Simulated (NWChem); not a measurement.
```tsv
	SMILES	formula	geometry optimised at
A	[CH3][Sn]([F])([F])[OH]	CH4F2OSn	PBE0/def2-SVP
B	Cl[SiH2]I	SiH2ICl	PBE0/def2-SVP
C	[NH2][Sn]([OH])([Cl])[Cl]	SnNH3OCl2	PBE0/def2-SVP
D	[CH3][Sn]([F])([F])[F]	CH3F3Sn	PBE-D3(BJ)/def2-SVP
```

**Question.** Rank by dipole moment, lowest first, as NWChem gives it at BP86/def2-SVP; def2 core potentials past Kr. Flexible species stand in one conformer each, which need not be the lowest.

**Answer.** B (1.06 D), C (1.64 D), A (2.69 D), D (4.52 D)
